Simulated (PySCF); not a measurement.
**Md (mendelevium, neutral) across methods**

[Rn] 5f13 7s1 7p1, one real determinant (an excited configuration). All numbers are calculated (PySCF 2.14, the spin-free X2C one-electron Hamiltonian (Gaussian nucleus), in cc-pVDZ-X2C).

```tsv
method	E (hartree)	mean ε 5f β (eV)	mean ε 7s α (eV)	mean ε 7p α (eV)	Σ⟨r²⟩ (bohr²)	⟨S²⟩
PBE	-35647.10	-6.515	-5.408	-1.962	101.0	3.750
UHF	-35635.24930	-14.287	-7.564	-3.748	103.5	3.751
r2SCAN	-35645.40	-6.579	-5.469	-2.043	100.7	3.750
LDA	-35626.40	-6.710	-5.646	-1.956	100.4	3.750
```

Problem. Estimate the same row for PBE0.

Solution. E (hartree) = -35645.75; mean ε 5f β (eV) = -8.686; mean ε 7s α (eV) = -6.061; mean ε 7p α (eV) = -2.467; Σ⟨r²⟩ (bohr²) = 101.2; ⟨S²⟩ = 3.750.

⟨L²⟩ = 14.02 against 20 for a pure G term, so this real determinant mixes terms. Spin-orbit coupling, absent here, splits the open shell strongly.

Cost: 5 timed runs behind this needed 3.5 to 24 s of wall time each (median 9.4 s), on one thread of Arm Neoverse V1. The hosts were shared with other jobs. Work shared with other runs, such as the integrals, isn't counted.
